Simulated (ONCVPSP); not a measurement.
# Pseudopotential generation for U (Z = 92): ONCV, LDA (Perdew-Wang 92), scalar-relativistic.

uranium (U), optimised norm-conserving Vanderbilt (ONCV), made with ONCVPSP 4.0.1 (LDA (Perdew-Wang 92), scalar-relativistic). Core [Xe] 4f14 5d10 6s2, reference 5f3 6p6 6d1 7s2. Waves: 7s: rc 2.75 bohr, ncon 3, nbas 6, qcut 2.1 1/bohr, 1 projector; 6p: rc 2.30 bohr, ncon 5, nbas 8, qcut 7.2 1/bohr, 2 projectors, debl 2.5 Ha; 6d: rc 4.00 bohr, ncon 4, nbas 9, qcut 3.2 1/bohr, 3 projectors, debl 3.1 Ha; 5f: rc 1.95 bohr, ncon 5, nbas 10, qcut 10.3 1/bohr, 2 projectors, debl 3.7 Ha. Local part: polynomial inside 1.40 bohr (lpopt 5, dvloc0 1 Ha). Core correction: Teter function fitted to the true core (icmod 2), fcfact 0.35.

**Question.** Is a potential produced?

**Answer.** No. ONCVPSP 4.0.1 stopped with "ERROR pspot: first pseudo wave function has node, program will stop": the optimised pseudo-wave of the first projector has a node, so the radial equation cannot be inverted for a potential. It happened in the p channel.

Timing: the ONCVPSP run behind this lasted 0.56 s of wall time on one thread (processor not recorded).
